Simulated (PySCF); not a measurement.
Highest occupied level (eV) of eight compounds of closed-shell metals: PBE beside PBE0, computed with PySCF for isolated molecules in the bases named; differences from unrounded values. The eight are the first of their class met in an unordered collection, after screening for sound electronic states; none was chosen by its value. Each molecule has one DFT geometry for both levels.

```json
[
 {"molecule": "C2H6MgS, SMILES [CH3][Mg][S]C", "basis": "def2-TZVP", "PBE0": "-6.32", "PBE": "-5.16", "difference": "1.16"},
 {"molecule": "Al(H)(Cl)(Et) (C2H6AlCl), SMILES C[CH2][AlH][Cl]", "basis": "def2-TZVP", "PBE0": "-7.81", "PBE": "-6.55", "difference": "1.25"},
 {"molecule": "AlF2H3OSi, SMILES [F][Al]([F])[O][SiH3]", "basis": "def2-TZVP", "PBE0": "-9.16", "PBE": "-7.70", "difference": "1.47"},
 {"molecule": "Al(AsH2)(F)(OH) (AlAsFH3O), SMILES [OH][Al]([F])[AsH2]", "basis": "def2-TZVP", "PBE0": "-7.82", "PBE": "-6.76", "difference": "1.07"},
 {"molecule": "Ga(F)2(OH)(SH2) (F2GaH3OS), SMILES S.[OH][Ga]([F])[F] (of its parts, which are bonded in the computed structure), neutral, multiplicity 1", "basis": "def2-TZVP", "PBE0": "-8.85", "PBE": "-7.16", "difference": "1.70"},
 {"molecule": "Ga(H)2(Me)(OH2) (CH7GaO), SMILES O.[CH3][GaH2] (of its parts, which are bonded in the computed structure), neutral, multiplicity 1", "basis": "def2-TZVPD", "PBE0": "-7.35", "PBE": "-6.13", "difference": "1.21"},
 {"molecule": "Ga(H)(Br)(OMe) (CH4BrGaO), SMILES C[O][GaH][Br]", "basis": "def2-TZVP", "PBE0": "-8.14", "PBE": "-6.69", "difference": "1.45"},
 {"molecule": "Al(F)(Br)(vinyl) (C2H3AlBrF), SMILES C=[CH][Al]([F])[Br]", "basis": "def2-TZVP", "PBE0": "-8.48", "PBE": "-7.35", "difference": "1.13"}
]
```

PBE lies below PBE0 in 0 and above it in 8 of the eight; the mean signed difference is 1.31 and the largest 1.70 eV.
